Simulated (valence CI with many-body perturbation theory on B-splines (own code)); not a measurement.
Ts¹⁰³⁺: electric-dipole lines

Computed by configuration interaction combined with many-body perturbation theory (CI+MBPT): four valence electrons over a frozen Dirac-Fock core [Ne], radial functions for each j: 11 s, 11 p, 9 d, 7 f, 5 g, 2 h, 1 i, with the one-electron correlation potential Σ1, the two-electron term Σ2, the three-electron term Σ3, Breit, model QED; selected CI, second order for the rest (own B-spline code, finite nucleus).

No measured spectrum was set against this ion. As an estimate, large intervals hold to a few tenths of a per cent, small ones and those within an open d or f shell to about a per cent. The start configuration was taken from a lighter ion of the sequence.

Lines 151 to 200 of 234 in falling wavelength, among levels below 9509.9 eV, chosen from the strongest by gf and those to the six lowest levels. Wavelengths and rates use the calculated energies. Electric multipoles are in the length gauge, E1 and E2 with the static RPA response of the core. Weak lines are less certain than strong ones. Lines between different terms over intervals too small for the method are left out, as are lines whose strength nearly cancels. The highest levels of a list are the least certain.

Levels are named by their leading jj configuration (3d3/2^4 stands for four electrons in 3d with j = 3/2), which in mixed levels can hold well under half, so a name can repeat and another be missing. Letters in brackets count levels of one name in rising energy.

```tsv
λ vac (nm)	Upper	Lower	A (s⁻¹)	S (a.u.)
0.2857	(3s 3p1/2 3p3/2 3d3/2) J=2 [c]	(3s 3p1/2^2 3p3/2) J=2	3.61e+14	2.08e-02
0.2857	(3s 3p1/2 3p3/2 3d3/2) J=2 [d]	(3s 3p1/2^2 3p3/2) J=1	1.63e+14	9.36e-03
0.2856	(3s^2 3p3/2 3d3/2) J=2	(3s^2 3p1/2 3p3/2) J=2	4.30e+14	2.47e-02
0.2856	(3s^2 3p3/2 3d3/2) J=1	(3s^2 3p1/2 3p3/2) J=2	3.50e+13	1.21e-03
0.2854	(3s^2 3d3/2 3d5/2) J=4	(3s^2 3p1/2 3d5/2) J=3	3.92e+14	4.05e-02
0.2853	(3s^2 3d3/2 3d5/2) J=2	(3s^2 3p1/2 3d5/2) J=3	1.08e+14	6.18e-03
0.2852	(3s 3p1/2 3p3/2 3d3/2) J=1 [d]	(3s 3p1/2^2 3p3/2) J=1	5.33e+14	1.83e-02
0.2852	(3s 3p1/2 3d3/2^2) J=0	(3s 3p1/2^2 3d3/2) J=1	4.23e+14	4.85e-03
0.2852	(3s 3p1/2 3d3/2^2) J=1 [b]	(3s 3p1/2^2 3d3/2) J=2	5.72e+13	1.96e-03
0.2850	(3s 3p1/2 3d3/2^2) J=1 [a]	(3s 3p1/2^2 3d3/2) J=1	1.51e+14	5.17e-03
0.2850	(3s^2 3d3/2^2) J=0	(3s^2 3p1/2 3d3/2) J=1	8.99e+14	1.03e-02
0.2849	(3s^2 3d3/2 3d5/2) J=2	(3s^2 3p1/2 3d5/2) J=2	3.53e+14	2.02e-02
0.2848	(3s^2 3p3/2 3d3/2) J=2	(3s^2 3p1/2 3p3/2) J=1	1.65e+14	9.40e-03
0.2847	(3s^2 3p3/2 3d3/2) J=1	(3s^2 3p1/2 3p3/2) J=1	4.52e+14	1.54e-02
0.2847	(3s 3p1/2 3p3/2 3d3/2) J=0 [b]	(3s 3p1/2^2 3p3/2) J=1	3.81e+14	4.35e-03
0.2847	(3s 3p1/2 3d3/2^2) J=2 [c]	(3s 3p1/2^2 3d3/2) J=2	4.93e+14	2.81e-02
0.2846	(3s^2 3p3/2 3d3/2) J=0	(3s^2 3p1/2 3p3/2) J=1	3.85e+14	4.38e-03
0.2846	(3s^2 3p1/2 3d3/2) J=1	(3s^2 3p1/2^2) J=0	5.51e+14	1.88e-02
0.2843	(3s^2 3d3/2 3d5/2) J=1	(3s^2 3p1/2 3d5/2) J=2	4.37e+14	1.49e-02
0.2842	(3s 3p1/2 3d3/2^2) J=1 [b]	(3s 3p1/2^2 3d3/2) J=1	3.90e+14	1.33e-02
0.2837	(3s 3p1/2 3d3/2^2) J=2 [c]	(3s 3p1/2^2 3d3/2) J=1	9.58e+13	5.40e-03
0.2829	(3s 3p1/2 3p3/2 3d3/2) J=2 [d]	(3s 3p1/2^2 3p3/2) J=2	1.14e+14	6.40e-03
0.2825	(3s 3p1/2 3p3/2 3d3/2) J=1 [d]	(3s 3p1/2^2 3p3/2) J=2	3.98e+12	1.33e-04
0.2818	(3s^2 3d3/2^2) J=2	(3s^2 3p1/2 3d3/2) J=2	2.56e+14	1.41e-02
0.2804	(3s^2 3d3/2^2) J=2	(3s 3p1/2^2 3p3/2) J=1	1.16e+11	6.34e-06
0.2778	(3s^2 3d3/2^2) J=2	(3s 3p1/2^2 3p3/2) J=2	3.94e+12	2.08e-04
0.2774	(3s^2 3d3/2^2) J=0	(3s 3p1/2^2 3p3/2) J=1	1.52e+12	1.61e-05
0.2547	(3s 3p1/2 3p3/2 3d5/2) J=2 [a]	(3s^2 3p1/2 3d3/2) J=2	2.53e+10	1.03e-06
0.2538	(3s 3p1/2 3p3/2 3d5/2) J=3 [a]	(3s^2 3p1/2 3d3/2) J=2	7.22e+09	4.08e-07
0.2536	(3s 3p1/2 3p3/2 3d5/2) J=2 [a]	(3s 3p1/2^2 3p3/2) J=1	1.57e+11	6.30e-06
0.2525	(3s 3p1/2 3p3/2 3d5/2) J=1 [a]	(3s^2 3p1/2 3d3/2) J=2	2.43e+11	5.79e-06
0.2520	(3s 3p1/2 3p3/2 3d5/2) J=2 [b]	(3s^2 3p1/2 3d3/2) J=2	9.05e+11	3.58e-05
0.2515	(3s 3p1/2 3p3/2 3d5/2) J=3 [c]	(3s^2 3p1/2 3d3/2) J=2	3.03e+10	1.67e-06
0.2514	(3s 3p1/2 3p3/2 3d5/2) J=2 [a]	(3s 3p1/2^2 3p3/2) J=2	8.28e+11	3.25e-05
0.2514	(3s 3p1/2 3p3/2 3d5/2) J=1 [a]	(3s 3p1/2^2 3p3/2) J=1	9.73e+11	2.29e-05
0.2511	(3s 3p1/2 3d3/2^2) J=2 [a]	(3s^2 3p1/2 3p3/2) J=2	2.37e+10	9.25e-07
0.2510	(3s 3p1/2 3p3/2 3d5/2) J=2 [b]	(3s 3p1/2^2 3p3/2) J=1	7.00e+11	2.73e-05
0.2506	(3s 3p1/2 3p3/2 3d5/2) J=3 [a]	(3s 3p1/2^2 3p3/2) J=2	3.77e+11	2.05e-05
0.2504	(3s 3p1/2 3d3/2^2) J=2 [a]	(3s^2 3p1/2 3p3/2) J=1	1.72e+11	6.66e-06
0.2500	(3s 3p1/2 3p3/2 3d5/2) J=1 [b]	(3s 3p1/2^2 3p3/2) J=1	2.65e+11	6.14e-06
0.2499	(3s 3p1/2 3p3/2 3d5/2) J=2 [c]	(3s^2 3p1/2 3d3/2) J=2	3.86e+10	1.49e-06
0.2499	(3s 3p1/2 3p3/2 3d5/2) J=1 [c]	(3s^2 3p1/2 3d3/2) J=2	1.02e+11	2.35e-06
0.2498	(3s 3p1/2 3p3/2 3d5/2) J=3 [d]	(3s^2 3p1/2 3d3/2) J=2	1.74e+09	9.39e-08
0.2497	(3s^2 3p3/2 3d5/2) J=2	(3s^2 3p1/2 3p3/2) J=2	3.90e+11	1.50e-05
0.2497	(3s 3p1/2 3p3/2 3d5/2) J=3 [b]	(3s 3p1/2^2 3p3/2) J=2	1.06e+10	5.69e-07
0.2493	(3s 3p1/2 3p3/2 3d5/2) J=1 [a]	(3s 3p1/2^2 3p3/2) J=2	2.68e+10	6.14e-07
0.2491	(3s^2 3p3/2 3d5/2) J=2	(3s^2 3p1/2 3p3/2) J=1	1.34e+10	5.12e-07
0.2491	(3p1/2^2 3p3/2 3d3/2) J=3	(3s^2 3p1/2 3p3/2) J=2	4.42e+11	2.36e-05
0.2489	(3s 3p1/2 3d3/2^2) J=2 [b]	(3s^2 3p1/2 3p3/2) J=2	4.95e+10	1.88e-06
0.2489	(3s 3p1/2 3p3/2 3d5/2) J=2 [c]	(3s 3p1/2^2 3p3/2) J=1	4.27e+11	1.63e-05
```

Cost: the run behind this took 3.1 min on one thread of Arm Neoverse V2. The host was shared, so the time is rough.
